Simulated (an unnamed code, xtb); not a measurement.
## Relative energy of two isomers of CH3F3GeO

Structure I is `C[O][Ge]([F])([F])[F]`, a singlet and structure II is `[OH][Ge]([F])([F])[CH2]F`, a singlet. Both are isolated molecules in the gas phase, relaxed with PBE0-D4/def2-SVP; the shapes shown needn't be the lowest conformers.

I (Å):

```xyz
9

C     0.5441   -0.6931   -2.8681
F     1.3911   -1.4513    1.1036
F    -0.7017   -2.5997   -0.2983
F    -0.7311    0.0874    0.2103
Ge    0.3010   -1.2190   -0.1817
O     1.1937   -0.9335   -1.6314
H    -0.0731   -1.5522   -3.1790
H    -0.0888    0.2089   -2.8287
H     1.3284   -0.5363   -3.6214
```

II (Å):

```xyz
9

C     0.8394    1.1388   -1.6830
F     3.0073    2.1408    0.1055
F     2.6491   -0.5529    0.1367
F    -0.0703    0.1354   -1.8511
Ge    1.7750    0.9308    0.0094
O     0.7138    1.0606    1.3865
H     1.1063    0.7540    2.2124
H     1.5799    1.1268   -2.5000
H     0.3331    2.1187   -1.6857
```

Task: Estimate which is lower in electronic energy at CCSD(T)/def2-SVP + ΔMP2/def2-TZVPP, and by roughly how much.

Result: The CCSD(T)/def2-SVP + ΔMP2/def2-TZVPP calculation puts structure I lower, by 0.828 eV.

How the difference moves with the method:

| level | geometry | E(II) − E(I) (eV) | departure from the last row (eV) | job, with rough time for the two |
| --- | --- | --- | --- | --- |
| PBE0-D4/def2-SVP | PBE0-D4/def2-SVP | +0.705 | −0.123 | optimisation, 63 s |
| HF/def2-SVP | PBE0-D4/def2-SVP | +0.901 | +0.073 | part of the CCSD(T) run |
| MP2/def2-SVP | PBE0-D4/def2-SVP | +0.989 | +0.162 | part of the CCSD(T) run |
| CCSD(T)/def2-SVP | PBE0-D4/def2-SVP | +0.948 | +0.120 | single point |
| CCSD(T)/def2-SVP + ΔMP2/def2-TZVPP | PBE0-D4/def2-SVP | +0.828 |  | single point, 56 s |

As drawn, II has 1 C–Ge, 1 C–F, 1 O–H in place of 1 C–O, 1 F–Ge, 1 C–H.

None of the levels shown reverses the order. The largest departure from CCSD(T)/def2-SVP + ΔMP2/def2-TZVPP is that of MP2/def2-SVP, 0.162 eV. Levels run at GFN2-xTB geometries aren't shown. The last row adds to CCSD(T) the change of the MP2 difference between the two basis sets, here −0.120 eV.

With thermal terms from frequencies at re-optimised GFN2-xTB minima (ideal gas, soft modes damped towards free rotors, one conformer each, 298.15 K, 1 atm): on the last row, ΔE + ΔZPE = +0.782, ΔH = +0.787, ΔG = +0.780 eV.

The correlated steps freeze 14 core orbitals; the filled d shell of Ge is correlated, in a basis made for valence electrons. Codes used: unnamed code, xtb 6.7.1; the last row on 2 threads of Arm Neoverse V2 on a shared host.

Wall times with 9 atoms in the input: unnamed code (10 runs), 0.22 to 49 s each. They ran on 2 threads of Arm Neoverse V2. The machines were shared with other jobs. The unnamed code was a development build.
